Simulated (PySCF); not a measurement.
Spectroscopy problems

One computed conformer, no solvent, non-relativistic, rapidly exchanging positions averaged. Geometry: GFN2-xTB; NMR shieldings at PBE0/pcSseg-1/GIAO; PySCF 2.14.

Shifts are taken against calculated references (same method and geometry level): TMS for 1H, 13C. Where no couplings were computed, multiplicities follow the n + 1 count of equivalent neighbours, and m marks all less simple cases (inequivalent or close neighbours, rings, F or P nearby). Acid and N–H amide carbonyl carbons lie up to 10 ppm further downfield in solution (hydrogen bonding). Shifts are as computed. Against solution values, carbons near 30 ppm lie about +3 ppm off and those near 130 ppm about +5 ppm. Of 1211 compounds with measured shifts, 218 miss one by over three times the rms of a fit or turn the order of signals round; such compounds aren't used in these exercises. OH and NH positions are gas-phase values without hydrogen bonding to other molecules.

**Question.** C6H9NO. 1H NMR (600 MHz, computed): δ 4.33 (m, 1H), 4.12 (m, 1H), 3.44 (m, 1H), 3.39 (m, 1H), 2.34 (m, 1H), 2.22 (m, 1H), 1.56 (m, 1H), 1.55 (m, 1H), 1.40 (m, 1H). 13C{1H} NMR (computed): δ 124.5 (C), 73.5 (CH2), 71.3 (CH2), 32.4 (CH2), 28.9 (CH2), 27.6 (CH). Identify the compound.

**Answer.** SMILES [C@H]1(C#N)CCCOC1. Rings plus π bonds: 3 (1 ring in the answer). 6 carbon signals for 6 carbons: no two carbons are equivalent. Carbon types of the structure: 1 × C, 1 × CH, 4 × CH2, which accounts for all hydrogens. δC 124.5: nitrile carbon; this is the usual window of a C≡N carbon, which has no attached hydrogen. δC 73.5, 71.3: sp3 CH2 bonded to O; deshielded by the electronegative neighbour. δC 32.4, 28.9: sp3 CH2 in a ring; aliphatic region, no heteroatom directly attached. δC 27.6: sp3 CH α to a nitrile; saturated and bonded to C and H only.

The data come from this structure; uniqueness wasn't tested.

**Question.** C6H9NO. 1H NMR (300 MHz, computed): δ 8.18 (d, 1H), 5.85 (m, 2H), 5.63 (m, 2H), 5.40 (m, 2H), 5.39 (m, 1H), 4.48 (br, 1H). 13C{1H} NMR (computed): δ 158.6 (CH), 146.2 (CH), 123.5 (CH2), 57.9 (CH). Identify the compound.

**Answer.** `C=CC(C=C)NC=O`. Rings plus π bonds: 3 (no ring in the answer). 4 carbon signals for 6 carbons: some carbons are equivalent by symmetry or fast rotation. Carbon types of the structure: 4 × CH, 2 × CH2, leaving 1 H on heteroatoms. δC 158.6: amide carbonyl carbon; lone-pair donation from the attached heteroatom keeps it upfield of a ketone carbonyl. δC 146.2: alkene CH; as expected for a trigonal carbon in a double bond. δC 123.5: terminal =CH2 carbon; an sp2 carbon of a C=C bond. δC 57.9: allylic sp3 CH bonded to N; deshielded by the electronegative neighbour.

The data come from this structure; uniqueness wasn't tested.

Run times: of two timed runs behind this (PBE0/pcSseg-1 NMR shielding; inputs of 17 atoms), the shorter took 52 s of wall time and the longer 83 s, on one thread of Arm Neoverse N1 or Intel Xeon at 2.5 GHz. The hosts were shared with other jobs.
